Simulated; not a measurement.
Basis sets compared for (LiMe)2 ring (C₂H₆Li₂). The state is a singlet with charge 0. Geometry PBE0-D4/def2-TZVP. The program on 4 threads of Arm Neoverse V1 on a shared host; times are rough, and most runs start from earlier orbitals.

Cartesian coordinates in Å:
```
Li 0.4255 0.9883 0.0066
C -0.9105 0.4001 -1.4908
Li -0.3921 -1.0027 -0.0314
C 0.9150 -0.4015 1.4870
H -1.9087 -0.0698 -1.5367
H -0.4500 0.1530 -2.4594
H -1.1620 1.4718 -1.5827
H 0.4271 -0.1082 2.4295
H 1.1327 -1.4752 1.6263
H 1.9229 0.0441 1.5516
```

Binding counts from free atoms (Li doublet, C triplet, H doublet) in the same basis, without a counterpoise term.

| level | functions | energy (Eh) | HOMO (eV) | LUMO (eV) | binding per atom (eV) | wall time |
| --- | --- | --- | --- | --- | --- | --- |
| HF/STO-3G | 26 | -92.9041 | -6.80 | 3.71 | 2.93 | 0.1 s |
| PBE-D4/def2-SVP | 76 | -94.6186 | -4.15 | -0.88 | 3.31 | 1 s |
| PBE0-D4/def2-SVP | 76 | -94.6481 | -5.42 | -0.38 | 3.28 | 0.65 s |

(1) Estimate the rows for HF/def2-TZVP (with forces), PBE-D4/def2-TZVP, PBE0-D4/def2-TZVP.

Results:

(1) 
| level | functions | energy (Eh) | HOMO (eV) | LUMO (eV) | binding per atom (eV) | wall time |
| --- | --- | --- | --- | --- | --- | --- |
| HF/def2-TZVP (with forces) | 126 | -94.1385 | -8.49 | 0.98 | 2.42 | 0.7 s |
| PBE-D4/def2-TZVP | 126 | -94.7233 | -4.34 | -0.93 | 3.29 | 1.9 s |
| PBE0-D4/def2-TZVP | 126 | -94.7481 | -5.57 | -0.39 | 3.26 | 1.2 s |
